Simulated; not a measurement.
All-electron atom: Tm2+ in [Xe] 4f13. All-electron calculation, Dirac Kohn-Sham, BP86, spin-unpolarised, spherical densities, point nucleus; open shells are shared between the two j in proportion to 2j + 1. Program: a radial shooting solver on a logarithmic mesh with Libxc functionals.

Normalised radial functions P(r) = r R(r) (large component), r in bohr:

```
   r/bohr * 5p3/2, o 4f7/2 (the largest magnitude, 1.13, reaches the edge; | marks zero, & curves that meet)
 0.003872                             &
 0.004507                             &
 0.005247                             &
 0.006108                             &
 0.007111                             o*
 0.008279                             o*
 0.009638                             o*
  0.01122                             o*
  0.01306                             o *
  0.01521                             o *
   0.0177                             o  *
  0.02061                             o  *
  0.02399                             o   *
  0.02793                             o   *
  0.03251                             o    *
  0.03785                             o    *
  0.04407                             o    *
   0.0513                             o    *
  0.05972                             |o  *
  0.06952                             |o *
  0.08094                             |&
  0.09422                            *| o
   0.1097                          *  |  o
   0.1277                       *     |    o
   0.1487                      *      |      o
   0.1731                      *      |        o
   0.2015                       *     |           o
   0.2346                          *  |              o
   0.2731                             | *                o
   0.3179                             |     *               o
   0.3701                             |         *              o
   0.4308                             |          *              o
   0.5015                             |        *                 o
   0.5839                             |   *                     o
   0.6797                           * |                        o
   0.7913                   *         |                     o
   0.9212             *               |                  o
    1.072        *                    |               o
    1.248       *                     |            o
    1.453       *                     |          o
    1.692          *                  |       o
     1.97              *              |     o
    2.293                  *          |   o
     2.67                      *      |  o
    3.108                         *   | o
    3.618                           * |o
    4.212                            *|o
    4.903                             &
    5.708                             &
    6.645                             &
    7.736                             &
    9.006                             &
    10.48                             &
```

5p3/2: eigenvalue -39.904 eV, 3 radial nodes at r = 0.0885, 0.257, 0.647 bohr, <r> = 1.50 bohr, 90 % of the charge inside 2.21 bohr. 4f7/2: eigenvalue -17.082 eV, 0 radial nodes, <r> = 0.808 bohr, 90 % of the charge inside 1.42 bohr.

The calculation behind this took 0.2 s (wall time) on one thread (processor not recorded).
